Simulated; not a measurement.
System: C4H8 (charge 0, singlet). SMILES: C/C=C/C
Geometry from a B3LYP-D3(BJ)/def2-TZVP optimisation:
```
C
C 1 1.3282
H 1 1.0882 2 118.55
H 2 1.0882 1 118.55 3 180.00
C 1 1.4963 3 116.22 2 180.00
H 5 1.0911 1 111.39 3 -180.00
H 5 1.0941 6 108.10 1 122.47
H 5 1.0941 6 108.10 7 115.06
C 2 1.4963 4 116.22 1 -180.00
H 9 1.0911 2 111.39 4 180.00
H 9 1.0941 10 108.10 2 -122.47
H 9 1.0941 10 108.10 11 -115.06
```
Charge 0, spin multiplicity 1.

Wanted: atomisation energy, in kcal/mol. Set-up: open shells spin-unrestricted; non-relativistic; atomisation electronic, to ground-state atoms; valence correlation only; no dispersion term unless named; no spin-orbit coupling; six Cartesian d functions in 6-31G* and its kin unless marked 5d. CBS(X,Y): correlation extrapolated as X^-3; Hartree-Fock from the larger set. The bracket is a focal-point correction in the basis named. Ab initio and DFT rows: single points at B3LYP-D3(BJ) geometries.

```json
[
 {"species": "C/C=C/C", "coefficient": "-1", "E at B3LYP/6-31G*, Eh": "-157.22669", "E at PBE/def2-TZVPD, Eh": "-157.05231"},
 {"species": "C atom", "coefficient": "+4", "E at B3LYP/6-31G*, Eh": "-37.84628", "E at PBE/def2-TZVPD, Eh": "-37.79605"},
 {"species": "H atom", "coefficient": "+8", "E at B3LYP/6-31G*, Eh": "-0.50027", "E at PBE/def2-TZVPD, Eh": "-0.49962"}
]
```

Coupled cluster is a level with limits of its own, used here on species with T1 under 0.025 (0.045 for open shells) and stable references: RI-MP2/CBS(aug-cc-pVTZ,aug-cc-pVQZ)+[CCSD(T)-MP2]/aug-cc-pVTZ. Value to compare with, RI-MP2/CBS(aug-cc-pVTZ,aug-cc-pVQZ)+[CCSD(T)-MP2]/aug-cc-pVTZ: 1156.2 kcal/mol. 1 Eh = 627.5095 kcal/mol.

Work the quantity out at each level, and compare with RI-MP2/CBS(aug-cc-pVTZ,aug-cc-pVQZ)+[CCSD(T)-MP2]/aug-cc-pVTZ.


- B3LYP/6-31G*: the sum of coefficient times E is 1.83941 Eh, or 1154.25 kcal/mol. Result: 1154.2 kcal/mol. Its difference against RI-MP2/CBS(aug-cc-pVTZ,aug-cc-pVQZ)+[CCSD(T)-MP2]/aug-cc-pVTZ is -2.0 kcal/mol.
- PBE/def2-TZVPD: the sum of coefficient times E is 1.87115 Eh, or 1174.16 kcal/mol. Result: 1174.2 kcal/mol. Its difference against RI-MP2/CBS(aug-cc-pVTZ,aug-cc-pVQZ)+[CCSD(T)-MP2]/aug-cc-pVTZ is 18.0 kcal/mol.
